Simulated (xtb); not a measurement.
CS₂ (SMILES S=C=S), singlet, geometry from GFN2-xTB, atoms displaced at random by about 0.06 Å a coordinate; GFN2-xTB in xtb.

Starting point, a job that works:

Here is a job for xtb.
```
$ xtb mol.xyz --gfn 2 --chrg 0 --uhf 0 --opt --json

# file mol.xyz
3

S      0.00219065    -0.03513172    -1.57695338
C     -0.02994286     0.12617483    -0.06745383
S      0.10947154     0.00923791     1.50505837
```

It converges to -8.61084 Eh.

Edit:
```diff
-$ xtb mol.xyz --gfn 2 --chrg 0 --uhf 0 --opt --json
+$ xtb mol.xyz --gfn 2 --chrg 0 --uhf 0 --opt --solvent --json
```

**Question.** Predict the outcome of the edited job.

**Answer.** An option is misspelt. The program ignores the option; the run is otherwise unchanged.

Edit:
```diff
-$ xtb mol.xyz --gfn 2 --chrg 0 --uhf 0 --opt --json
+$ xtb mol.xyz --gfn 2 --chrg 0 --uhf 0 --opt --iterations 3 --json
```

**Question.** What does the program do after this edit?

**Answer.** --iterations 3 is too few SCF cycles. The run doesn't converge: `-1- scf: Self consistent charge iterator did not converge`.

Edit:
```diff
-$ xtb mol.xyz --gfn 2 --chrg 0 --uhf 0 --opt --json
+$ xtb mol.xyz --gfn 3 --chrg 0 --uhf 0 --opt --json
```

**Question.** Predict the outcome of the edited job.

**Answer.** --gfn 3 names no method. The program accepts it and gives the same energy as the correct input, -8.61084 Eh, so here the slip does no harm.
